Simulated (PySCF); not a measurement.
## Electron correlation in Lr(90+) (lawrencium, charge +90)

[Ne] 3s2 3p1, 2P determinant. Calculation: PySCF 2.14, in an even-tempered Gaussian basis (16 s from 36 bohr⁻², ratio 2.5; 13 p from 46 bohr⁻², ratio 2.5; 4 d from 170 bohr⁻², ratio 2.7; 4 f from 260 bohr⁻², ratio 2.7); scalar relativity by spin-free X2C-1e. Frozen: 1s2; 11 electrons correlated; the 18 highest virtual orbitals of each spin left out.

| level | correlation energy (mhartree) |
| --- | --- |
| CCSD | -556.52 |
| (T) | -0.13 |
| CCSD(T) | -556.65 |

Diagnostics: T1 = 8.3e-05, D1 = 0.0003, largest double amplitude 0.013.

**Question.** Is a single reference adequate?

**Answer.** Yes, within this model without spin-orbit coupling: T1 lies below 0.03 and no double amplitude reaches 0.07.

At this charge the one-electron X2C treatment keeps the bare 1/r₁₂, with no two-electron picture change or Breit term. The effect here is smaller than on the frozen 1s shell; and a scalar Hamiltonian misses the large spin-orbit splitting of the p shells, which matters for ns² → np² pairs.
